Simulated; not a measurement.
Reactions of C2H4AlFSSi (`C#C[Si](F)([AlH2])S`).

Isolated molecules relaxed with PBE0-D4/def2-TZVP; ΔE leaves out vibrations. CCSD(T)/CBS adds triple-zeta CCSD(T) − MP2 to the extrapolated MP2 energy (def2 sets, frozen cores). This one scheme is used for every species, atoms too. Functionals use def2-TZVPP. B3LYP here is the variant with VWN-RPA as its local correlation; programs differ in this. Open shells (•) are unrestricted, without spin–orbit coupling. Spin–orbit coupling would lower the free atoms: a little for Al, C, F, S, Si. Bonds to Ge are less sure, by a few kJ/mol each and by 10 to 20 or more in all where they break to atoms, as the def2 sets lack core-valence functions. Scalar relativity is left out up to krypton. Each species was taken in one conformer, which may not be the lowest. Close contacts that the SMILES don't draw, and that count in the energies: S···Al 2.53 Å in `F[SiH]([AlH2])S`.

```csv
reaction,CCSD(T)/CBS(def2) (eV)
`C#C[Si](F)([AlH2])S` → `C#[C][AlH2]` + `F[Si]S`,1.22
`C#C[Si](F)([AlH2])S` + H₂ → `F[SiH]([AlH2])S` + acetylene,0.21
`C#C[Si](F)([AlH2])S` + `O[SiH2]F` → `C#CO[SiH2]F` + `F[SiH]([AlH2])S`,1.54
`C#C[Si](F)([AlH2])S` + `[OH][GeH2][SiH3]` → `C#C[O][GeH2][SiH3]` + `F[SiH]([AlH2])S`,?
`C#C[Si](F)([AlH2])S` → Al• + 2 C• + F• + 4 H• + S• + Si•,37.59
```

**Question.** Fill in the missing values. (An estimate is asked.)

**Answer.** Computed: `C#C[Si](F)([AlH2])S` + `[OH][GeH2][SiH3]` → `C#C[O][GeH2][SiH3]` + `F[SiH]([AlH2])S`: +1.21 eV.

Largest T1 diagnostic: 0.018, for Al•.

Wall-clock times of runs on species here (2 to 11 atoms): PBE0-D4/def2-TZVPP single point (10 runs), 0.05 to 11 s each; PBE0-D4/def2-TZVP relaxation (10 runs), 0.15 s to 2.6 min each; CCSD(T)/def2-TZVPP single point (10 runs), 0.1 s to 5.3 min each; PBE0-D4/def2-TZVP vibrational analysis (10 runs), 0.15 s to 4.3 min each. They ran on 2 to 4 threads of various AMD EPYC, Arm Neoverse and Intel Xeon processors (where recorded). Some hosts were shared with other jobs. The program was a development build.
